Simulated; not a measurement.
Neutral seaborgium, configuration [Rn] 5f14 6d4 7s2 (the NIST ground configuration). Calculated with a radial shooting solver on a logarithmic mesh with Libxc functionals: Dirac Kohn-Sham, PBEsol, spin-unpolarised, spherical densities, finite nucleus; open shells fill j = l - 1/2 first; Fermi nuclear charge, rms radius 5.97 fm (estimated from 0.836 A^(1/3) + 0.57 fm).

Radial electron density D(r) = 4 pi r^2 rho(r):

```
   r/bohr * D(r) (the largest magnitude, 212, reaches the edge; | marks zero)
0.0008901 |           *
 0.001216 |                *
 0.001675 |                      *
 0.002288 |                             *
  0.00315 |                                    *
 0.004304 |                                           *
 0.005927 |                                              *
 0.008097 |                                             *
  0.01115 |                                         *
  0.01523 |                                       *
  0.02098 |                                            *
  0.02866 |                                                    *
  0.03916 |                                                     *
  0.05392 |                                             *
  0.07367 |                                                *
   0.1014 |                                                      *
   0.1386 |                                         *
   0.1909 |                                      *
   0.2607 |                                       *
   0.3591 |                     *
   0.4906 |               *
   0.6756 |             *
   0.9229 |       *
    1.271 |   *
    1.736 | *
    2.372 |*
    3.267 *
    4.463 *
    6.146 *
    8.396 *
```

D(r) has 5 maxima, at r = 0.00647, 0.0339, 0.0967, 0.231, 0.527 bohr, and minima at 0.0146, 0.0594, 0.168, 0.468 bohr, inside which lie 2.18, 10.65, 30.36, 63.85 electrons.

Time and hardware: the run behind this took 0.31 s of wall time on one thread (processor not recorded).
